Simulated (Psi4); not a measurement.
Input for Psi4:
```
memory 2 GB

molecule mol {
-2 2
C     1.161482    1.074409   -0.013542
C     0.580902   -0.378986    0.119928
O     0.952450   -1.036895    1.184361
C    -0.990238   -0.236304    0.049198
O    -1.467246    0.336971   -1.172644
H     0.900451    1.650040    0.874144
H     2.247062    1.024744   -0.084834
H     0.761019    1.566734   -0.899474
H     0.855507   -0.890544   -0.871394
H    -1.315489    0.378829    0.901202
H    -1.413624   -1.242238    0.177075
H    -2.429437    0.357119   -1.123969
}

set {
  basis 6-31g**
  reference uhf
}

energy('mp2')
print_variables()
```

What does this run give for the MP2 correlation energy, total energy, SCF-reference <S^2>?


```yaml
MP2 correlation energy: -0.8358 Eh
total_energy: -267.8291 Eh
SCF-reference <S^2>: 0.752
```

So small a dianion isn't bound in the gas phase: only the finite basis, which has no diffuse functions, holds the extra electron, so these values depend on the basis and don't describe a stable species.

These values belong to the state on which the SCF converged, which isn't shown to be the lowest.
